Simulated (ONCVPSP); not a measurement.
**Ru (Z = 44): ONCV pseudisation with PBEsol, fully relativistic reference atom.**

ONCVPSP 4.0.1 input, shortened (lines: element, Z, core and valence counts, functional; n l f; lmax; l rc ep ncon nbas qcut; lloc lpopt rc5 dvloc0; l nproj debl; icmod fcfact rcfact), PBEsol, fully relativistic:

```
  Ru 44.00    8    1  -116133      upf
    1    0    2.00
    2    0    2.00
    2    1    6.00
    3    0    2.00
    3    1    6.00
    3    2   10.00
    4    0    2.00
    4    1    6.00
    4    2    8.00
    3
    0    1.90    0.26    3    6    3.80
    1    2.00    0.17    3    7    4.90
    2    2.05    0.00    3    8    8.00
    3    1.90    0.28    4    8    6.30
    4    4    1.60   -1.00
    0    2    0.50
    1    2    2.60
    2    2    3.50
    3    2    2.50
    0    0.00    0.00
```

Open shells are filled in proportion to 2j + 1.

All-electron outer shells of the reference configuration (PBEsol, scalar-relativistic, ld1.x):

```json
{"shell": "4d", "level (eV)": "-3.15", "outermost node (bohr)": "0.48", "outermost maximum (bohr)": "1.23"}
```

(1) Is a potential produced?

Results:

(1) No. ONCVPSP 4.0.1 stopped with "ERROR pspot: first pseudo wave function has node, program will stop": the optimised pseudo-wave of the first projector has a node, so the radial equation cannot be inverted for a potential. It happened in the s channel.

The ONCVPSP run behind this lasted 0.39 s of wall time on one thread (processor not recorded).
